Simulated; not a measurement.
Values are calculated unless marked as measured or tabulated.
Neutral seaborgium, configuration [Rn] 5f14 6d2 7s2 7p2 (not the ground configuration). Level of theory: scalar-relativistic Kohn-Sham, PW91, spin-unpolarised, spherical densities, point nucleus (a radial shooting solver on a logarithmic mesh with Libxc functionals).

Normalised radial functions P(r) = r R(r), r in bohr:

```
   r/bohr * 7s (the largest magnitude, 0.679, reaches the edge; | marks zero)
  0.00107                             | *
 0.001485                             | *
 0.002062                             | *
 0.002862                             | *
 0.003941                             | *
 0.005471                             | *
 0.007595                             | *
  0.01054                             *
  0.01464                            *|
  0.02016                          *  |
  0.02798                          *  |
  0.03884                           * |
  0.05392                             |*
  0.07485                             |   *
   0.1039                             |   *
   0.1431                           * |
   0.1986                      *      |
   0.2758                             *
   0.3828                             |        *
   0.5314                             |  *
   0.7377                  *          |
    1.016                  *          |
     1.41                             |      *
    1.958                             |                        *
    2.718                             |                          *
    3.773                             |                *
    5.237                             |     *
    7.212                             |*
    10.01                             *
     13.9                             *
```

7s: eigenvalue -10.394 eV, 6 radial nodes at r = 0.0115, 0.0494, 0.128, 0.277, 0.571, 1.27 bohr, <r> = 2.77 bohr, 90 % of the charge inside 4.01 bohr.

Time and hardware: the run behind this took 0.23 s of wall time on one thread of Arm Neoverse V2. The host was shared, so the time is rough.
